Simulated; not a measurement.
Reactions of CH6ClGeN (`[NH2][GeH2][CH2]Cl`).

Calculated with an electronic-structure code (gas phase, PBE0-D4/def2-TZVP geometries, no zero-point term in ΔE). CBS: MP2 limit from def2 TZ/QZ plus the TZ coupled-cluster correction, frozen cores. This one scheme is used for every species. Functionals use def2-TZVPP. For Ge, Se outer-core shells are correlated without core-valence functions, which leaves a few kJ/mol of doubt a bond. Scalar relativity is left out up to krypton. Each species was taken in one conformer, which may not be the lowest.

| reaction | ωB97X-V (kJ/mol) | MP2/CBS(def2) (kJ/mol) | CCSD/CBS(def2) (kJ/mol) | CCSD(T)/CBS(def2) (kJ/mol) |
| --- | --- | --- | --- | --- |
| `[NH2][GeH2][CH2]Cl` + `N[SiH](O)Cl` → `[NH2][GeH2][O][SiH](N)Cl` + `CCl` | -82 | -76 | -77 | -76 |
| `[NH2][GeH2][CH2]Cl` + `[NH2][GeH2][NH2]` → `[NH2][GeH2][NH][GeH2][NH2]` + `CCl` | -44 | -43 | -43 | -43 |
| `[NH2][GeH2][CH2]Cl` + H₂O → `[NH2][GeH2][CH2]O` + HCl | 27 | 42 | 35 | 35 |
| `[NH2][GeH2][CH2]Cl` + `C=N` → `N=[CH][GeH2][CH2]Cl` + NH₃ | 25 | 23 | 25 | 22 |
| `[NH2][GeH2][CH2]Cl` + `FCS` → `[NH2][GeH2][S]CF` + `CCl` | -74 | -75 | -71 | -72 |
| `[NH2][GeH2][CH2]Cl` + `N[SiH2]N` → `N[SiH2][NH][GeH2][NH2]` + `CCl` | -41 | -40 | -40 | -40 |
| `[NH2][GeH2][CH2]Cl` + `C=O` → `O=CCCl` + `[NH2][GeH3]` | -4 | 6 | 2 | 3 |
| `[NH2][GeH2][CH2]Cl` + `[GeH3][SeH]` → `Cl[CH2][GeH2][SeH]` + `[NH2][GeH3]` | 6 | 3 | 5 | 5 |

Largest T1 diagnostic: 0.015, for `C=O`.

Wall-clock times of runs on species here (2 to 14 atoms): PBE0-D4/def2-TZVPP single point (21 runs), 0.2 to 7.5 s each on 2 to 4 threads, plus one NVIDIA H100 GPU for 3 of the runs; PBE0-D4/def2-TZVP vibrational analysis (13 runs), 0.8 s to 2.2 min each on 2 to 4 threads. They ran on various AMD EPYC and Arm Neoverse processors (where recorded). Some hosts and some GPUs were shared with other jobs. The program was a development build.
